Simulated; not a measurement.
Reaction (redistribution): `F[SiH2][CH2][SnH2][F]` + `CB[SiH3]` → `F[SiH2]B[SiH3]` + `C[CH2][SnH2][F]`

Computed with an electronic-structure code on PBE0-D4/def2-TZVP structures; ΔE is electronic, products minus reactants. CCSD(T)/CBS is the MP2 limit (def2-TZVPP, def2-QZVPP) plus CCSD(T) − MP2 in def2-TZVPP, frozen cores. DFT in def2-TZVPP. B3LYP here is the variant with VWN-RPA as its local correlation; programs differ in this. Elements past krypton have def2 core potentials. For Sn outer-core shells are correlated without core-valence functions, which leaves a few kJ/mol of doubt a bond. One conformer a species, not always the lowest.

(1) Is it downhill or uphill in electronic energy at CCSD(T)/CBS, and by how much? (An estimate is asked.)

(2) What do these levels give: r2SCAN-D4, B3LYP, HF/def2-TZVPP, CCSD(T)/def2-TZVPP, HF/def2-QZVPP, MP2/def2-QZVPP? (Estimate.)

Largest T1 diagnostic among the species: 0.013.

## Answers

(1) The program gave: Uphill: ΔE = +89.4 kJ/mol.

(2) The calculation gave: r2SCAN-D4 89.5, B3LYP 83.7, HF/def2-TZVPP 86.4, CCSD(T)/def2-TZVPP 87.7, HF/def2-QZVPP 87.2, MP2/def2-QZVPP 97.3 kJ/mol.

From PBE to PBE0 (25 % exact exchange), in def2-TZVPP and without D4, ΔE moves by +4.3 kJ/mol.

Wall-clock times of runs on species here (10 to 11 atoms): PBE0-D4/def2-TZVPP single point (4 runs), 2.6 to 6 s each; PBE0-D4/def2-TZVP vibrational analysis (3 runs), 1.8 to 2.7 min each. They ran on 2 to 4 threads of various AMD EPYC and Arm Neoverse processors (where recorded). Some hosts were shared, and the program was a development build.
